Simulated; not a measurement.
Reactions of CH₆OSSi₂, SMILES `OC1([SiH3])[SiH2]S1`.

Calculated with an electronic-structure code (gas phase, PBE0-D4/def2-TZVP geometries, no zero-point term in ΔE). CCSD(T)/CBS is the MP2 limit (def2-TZVPP, def2-QZVPP) plus CCSD(T) − MP2 in def2-TZVPP, frozen cores. This one scheme is used for every species. DFT in def2-TZVPP. def2 core potentials past Kr. For Br, Te outer-core shells are correlated without core-valence functions, which leaves a few kJ/mol of doubt a bond. Scalar relativity is left out up to krypton. One conformer a species, not always the lowest.

```tsv
reaction	B2PLYP (kJ/mol)	ωB97M-V (kJ/mol)	r2SCAN-D4 (kJ/mol)	CCSD/CBS(def2) (kJ/mol)	CCSD(T)/CBS(def2) (kJ/mol)
`OC1([SiH3])[SiH2]S1` + `N[SiH](N)N` → `N[SiH](N)N[SiH3]` + `OC1[SiH2]S1`	-58	-58	-54	-58	-55
`OC1([SiH3])[SiH2]S1` + `C#CS` → `C#CS[SiH3]` + `OC1[SiH2]S1`	-63	-60	-61	-61	-59
`OC1([SiH3])[SiH2]S1` + HBr → `[SiH3]Br` + `OC1[SiH2]S1`	-96	-92	-91	-96	-91
`OC1([SiH3])[SiH2]S1` + `C#COC` → `COC#C[SiH3]` + `OC1[SiH2]S1`	-53	-46	-51	-48	-45
`OC1([SiH3])[SiH2]S1` + `CBN[SiH3]` → `CBN([SiH3])[SiH3]` + `OC1[SiH2]S1`	-38	-38	-34	-41	-38
`OC1([SiH3])[SiH2]S1` + H₂Te → `[SiH3][TeH]` + `OC1[SiH2]S1`	-61	-57	-59	-63	-59
```

Largest T1 diagnostic: 0.014, for `OC1([SiH3])[SiH2]S1`.

Wall-clock times of runs on species here: PBE0-D4/def2-TZVP vibrational analysis (11 runs), 1.5 s to 3.5 min each. They ran on 2 to 4 threads of various AMD EPYC and Arm Neoverse processors (where recorded), plus one NVIDIA H100 GPU for one of the runs. Some shared hosts and GPUs; development build.
